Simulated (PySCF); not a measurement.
This PySCF input asks for the NMR shieldings of `C=C(C)[B@-](P)([PH3+])Cl`, C3H10BClP2; the geometry comes from GFN2-xTB.

```python
import basis_set_exchange as bse
import numpy as np
from pyscf import gto, dft
from pyscf.prop import nmr

atoms = """
C    -0.587420   -1.261697   -1.205743
C    -0.760987   -0.230836   -0.386160
C    -2.074243    0.496222   -0.340703
B     0.396981    0.286048    0.568677
P     1.146917    2.097171    0.310142
P     1.902683   -0.945748    0.680576
Cl    0.062500    0.011352    2.396097
H     0.357885   -1.794193   -1.251464
H    -1.361415   -1.618730   -1.866746
H    -2.805986    0.042369   -1.004532
H    -2.462243    0.490873    0.676923
H    -1.929965    1.537082   -0.631683
H     0.930943    2.152237   -1.059028
H    -0.020712    2.784582    0.585982
H     1.581941   -2.180373    1.195267
H     2.811109   -1.338761   -0.303855
H     2.805012   -0.515567    1.626338
"""
names = dict.fromkeys(["C", "B", "P", "Cl", "H"], "pcSseg-1")
basis = {el: gto.basis.parse(bse.get_basis(n, elements=[el], fmt="nwchem")) for el, n in names.items()}
mol = gto.M(atom=atoms, basis=basis, charge=0, verbose=0)
mf = dft.RKS(mol, xc="PBE0")
mf.grids.level = 2
mf.grids.alignment = dft.numint.BLKSIZE   # the property module wants whole blocks of grid points
mf.conv_tol = 1e-9
mf.kernel()

calc = nmr.RKS(mf)   # GIAO
C = mf.mo_coeff
Co = C[:, mf.mo_occ > 0]
resp = mf.gen_response(singlet=True, hermi=2)
def vind(x):   # induced exchange potential for any number of trial vectors
    d = np.einsum("pi,xij,qj->xpq", C, 2 * x.reshape(-1, C.shape[1], Co.shape[1]), Co, optimize=True)
    return np.einsum("xpq,pi,qj->xij", resp(d - d.transpose(0, 2, 1)), C, Co, optimize=True).ravel()
mo1, _ = nmr.rhf.solve_mo1(calc, with_cphf=vind)
sigma = calc.kernel(mo1)
for i, s in enumerate(sigma):   # ppm
    print("%2d %-2s %9.2f" % (i, mol.atom_pure_symbol(i), np.trace(s) / 3))
```

**Question.** What does it print?

**Answer.** 
```
 0 C      66.52
 1 C      21.13
 2 C     163.55
 3 B     111.21
 4 P     561.24
 5 P     476.95
 6 Cl    886.52
 7 H      27.05
 8 H      26.61
 9 H      29.97
10 H      29.41
11 H      29.39
12 H      30.41
13 H      29.71
14 H      27.76
15 H      27.13
16 H      27.72
```

These numbers come from an equivalent density-fitted implementation of the same equations, which agrees with the script to about 0.01 ppm for H and up to a few tenths of a ppm for heavy atoms, so last digits may differ.

Size and cost of the density-fitted run: 190 basis functions, 60 s wall time on 1 thread of an Arm Neoverse N1, shared host; peak memory 0.85 GiB.
